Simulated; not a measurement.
Values are calculated unless marked as measured or tabulated.
The hassium ion Hs5+, configuration [Rn] 5f14 6d3 (the NIST ground configuration). Code: a radial shooting solver on a logarithmic mesh with Libxc functionals. Model: Dirac Kohn-Sham, PBE, spin-unpolarised, spherical densities, point nucleus; open shells fill j = l - 1/2 first.

Spin-orbit splittings of the eigenvalues, e(l+1/2) - e(l-1/2), with zeta = 2 splitting/(2l+1) and mean radii in bohr:

| shell | occ. | splitting (eV) | zeta (eV) | <r> j=l-1/2 | <r> j=l+1/2 |
|---|---|---|---|---|---|
| 2p | 6 | 8867 | 5911 | 0.03382 | 0.04655 |
| 3p | 6 | 2127 | 1418 | 0.1055 | 0.1282 |
| 3d | 10 | 378.1 | 151.2 | 0.1095 | 0.1158 |
| 4p | 6 | 597.0 | 398.0 | 0.2403 | 0.2822 |
| 4d | 10 | 99.56 | 39.83 | 0.2742 | 0.2856 |
| 4f | 14 | 28.82 | 8.235 | 0.2655 | 0.2709 |
| 5p | 6 | 165.4 | 110.3 | 0.4978 | 0.5824 |
| 5d | 10 | 23.75 | 9.499 | 0.6225 | 0.6490 |
| 5f | 14 | 4.515 | 1.290 | 0.7893 | 0.8090 |
| 6p | 6 | 31.67 | 21.11 | 1.102 | 1.325 |
| 6d | 3 | 2.873 | 1.149 | 1.663 | 1.740 |

Timing: the run behind this took 0.22 s on one thread (processor not recorded).
